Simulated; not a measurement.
C2H6B4⁺, that is closo-1,6-C2B4 with one electron fewer. The state is a doublet with charge 1. Geometry PBE-D4/def2-SVP, that of the neutral singlet; atoms count from 1.

Cartesian coordinates in Å:
```
C -0.290 0.768 -0.716
B 1.075 0.547 0.151
B 0.465 -0.667 -0.904
C 0.290 -0.768 0.716
B -0.465 0.667 0.904
B -1.075 -0.546 -0.151
H -0.582 1.540 -1.436
H 2.136 1.086 0.299
H 0.925 -1.325 -1.795
H 0.582 -1.540 1.436
H -0.925 1.325 1.795
H -2.136 -1.086 -0.300
```

Q: Estimate the Mulliken populations from the PBE0/def2-TZVP orbitals of the program.

A: 
```json
{"atom": "C1", "charge (e)": "-0.12", "spin (α − β)": "-0.12"}
{"atom": "B2", "charge (e)": "-0.01", "spin (α − β)": "0.32"}
{"atom": "B3", "charge (e)": "-0.01", "spin (α − β)": "0.32"}
{"atom": "C4", "charge (e)": "-0.12", "spin (α − β)": "-0.12"}
{"atom": "B5", "charge (e)": "-0.01", "spin (α − β)": "0.32"}
{"atom": "B6", "charge (e)": "-0.01", "spin (α − β)": "0.32"}
{"atom": "H7", "charge (e)": "0.25", "spin (α − β)": "0.00"}
{"atom": "H8", "charge (e)": "0.19", "spin (α − β)": "-0.01"}
{"atom": "H9", "charge (e)": "0.19", "spin (α − β)": "-0.01"}
{"atom": "H10", "charge (e)": "0.25", "spin (α − β)": "0.00"}
{"atom": "H11", "charge (e)": "0.19", "spin (α − β)": "-0.01"}
{"atom": "H12", "charge (e)": "0.19", "spin (α − β)": "-0.01"}
```
Mulliken values depend strongly on the basis.

Q: Where does the spin sit?

A: Summed by element: C -0.25, B 1.29, H -0.04, of 1 unpaired in all. Largest on single atoms: B5 0.32, B2 0.32, B6 0.32.

Q: And the Mayer bond orders between heavy atoms (over 0.3)?

A: C1–B2 0.71 (1.63 Å); C1–B3 0.71 (1.63 Å); C1–B5 0.71 (1.63 Å); C1–B6 0.71 (1.63 Å); B2–B3 0.56 (1.72 Å); B2–C4 0.71 (1.63 Å); B2–B5 0.56 (1.72 Å); B3–C4 0.71 (1.63 Å); B3–B6 0.56 (1.72 Å); C4–B5 0.71 (1.63 Å); C4–B6 0.71 (1.63 Å); B5–B6 0.56 (1.72 Å).
